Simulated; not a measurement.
Cf LXXVI, configuration [Ar] 3d5. Calculated with a radial shooting solver on a logarithmic mesh with Libxc functionals: Dirac Kohn-Sham, BLYP, spin-unpolarised, spherical densities, finite nucleus; open shells fill j = l - 1/2 first; Fermi nuclear charge, rms radius 5.84 fm (estimated from 0.836 A^(1/3) + 0.57 fm).

Radial electron density D(r) = 4 pi r^2 rho(r):

| r (bohr) | D(r) (e/bohr) |
|---|---|
| 0.001511 | 52.25 |
| 0.001875 | 65.93 |
| 0.002309 | 81.10 |
| 0.002865 | 98.45 |
| 0.003556 | 116.4 |
| 0.004413 | 133.4 |
| 0.005477 | 147.1 |
| 0.006798 | 155.2 |
| 0.008437 | 156.1 |
| 0.01047 | 150.1 |
| 0.013 | 140.7 |
| 0.01613 | 134.4 |
| 0.02002 | 138.2 |
| 0.02484 | 154.1 |
| 0.03059 | 173.3 |
| 0.03796 | 181.4 |
| 0.04712 | 165.6 |
| 0.05848 | 133.5 |
| 0.07258 | 110.9 |
| 0.09007 | 113.4 |
| 0.1118 | 121.2 |
| 0.1387 | 102.2 |
| 0.1722 | 58.47 |
| 0.2137 | 20.67 |
| 0.2652 | 4.111 |
| 0.3292 | 0.4096 |
| 0.4086 | 0.01792 |

D(r) has 3 maxima, at r = 0.00779, 0.0371, 0.110 bohr, and minima at 0.0168, 0.0786 bohr, inside which lie 2.12, 11.18 electrons.

Cost: the calculation behind this took 0.06 s of wall time on one thread (processor not recorded).
